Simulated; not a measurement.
`C=C(Cl)[SeH]`. The species carries charge 0 and has multiplicity 1.

```xyz
7

C    -0.759    0.669   -0.616
C     0.254    0.066   -0.012
Cl    1.851    0.125   -0.662
Se    0.051   -0.800    1.669
H    -1.761    0.585   -0.215
H    -0.606    1.255   -1.513
H     0.969   -1.900    1.349
```

Problem. What are the harmonic wavenumbers in cm⁻¹ at PBE0-D4/def2-TZVP (finite differences of forces, unscaled)? (Best estimate.)

Solution. The program gave: 184, 233, 320, 429, 531, 695, 770, 837, 910, 1108, 1404, 1667, 2441, 3175, 3270.

Problem. Is this a minimum?

Solution. Yes, all 15 modes are real.

Problem. Give the ideal-gas thermochemistry at 298.15 K and 1 bar (rigid rotor, harmonic oscillator; point group C1, symmetry number 1).

Solution. Zero-point energy 107.5 kJ/mol; H(298) − E = 123.5 kJ/mol; entropy 316.8 J/(mol·K), of which translation 170.6, rotation 113.4, vibration 32.8; G(298) − E = 29.1 kJ/mol.

Wall-clock times of runs on this molecule (7 atoms): PBE0-D4/def2-TZVP relaxation, 38 s; PBE0-D4/def2-TZVP vibrational analysis, 2.5 min. They ran on 2 threads of Arm Neoverse V1. The hosts were shared with other jobs. The program was a development build.
